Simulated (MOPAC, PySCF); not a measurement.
C2H6BN, SMILES `[H]/B=C/NC` (B–C–N–C torsion 11°), neutral singlet in the gas phase. 

Cartesian coordinates (Å):
```xyz
10

B      1.6610     0.7299    -0.2678
C      1.0352    -0.4696     0.0701
N     -0.2947    -0.7933     0.3621
C     -1.2662     0.2402     0.0711
H      2.2754     1.7046    -0.4656
H      1.7371    -1.3003     0.1695
H     -0.5664    -1.7000     0.0104
H     -1.0655     1.1044     0.7115
H     -2.2710    -0.1175     0.2931
H     -1.2309     0.5790    -0.9762
```
Charge 0, multiplicity 1.

All levels are single points at this geometry (B3LYP-D3(BJ)/def2-TZVP); Pople sets use spherical d functions. Orbital energies aren't observables, and empty levels follow the basis.

```
level                            HOMO (eV)  LUMO (eV)  gap (eV)  dipole (D)  vertical IE, Delta-SCF (eV)
-------------------------------  ---------  ---------  --------  ----------  ---------------------------
B3LYP-D3(BJ)/def2-TZVP in PySCF      -5.03      -1.68      3.36        1.01                         7.39
PBE-D3(BJ)/def2-TZVP in PySCF        -4.16      -2.48      1.68        1.12                         7.31
B3LYP/6-311+G** in PySCF             -5.06      -1.74      3.32        1.03                            –
B3LYP/6-31G* in PySCF                -4.60      -1.16      3.44        1.05                         7.13
M06-2X/6-31G* in PySCF               -5.96      -0.09      5.88        1.00                            –
SVWN5/6-31G* in PySCF                -3.79      -2.31      1.47        1.19                         7.21
HF/STO-3G in PySCF                   -5.36       7.26     12.62        1.03                            –
AM1 in MOPAC                         -7.38       1.21      8.59        2.10                            –
PM3 in MOPAC                         -8.42       0.59      9.01        1.05                            –
```
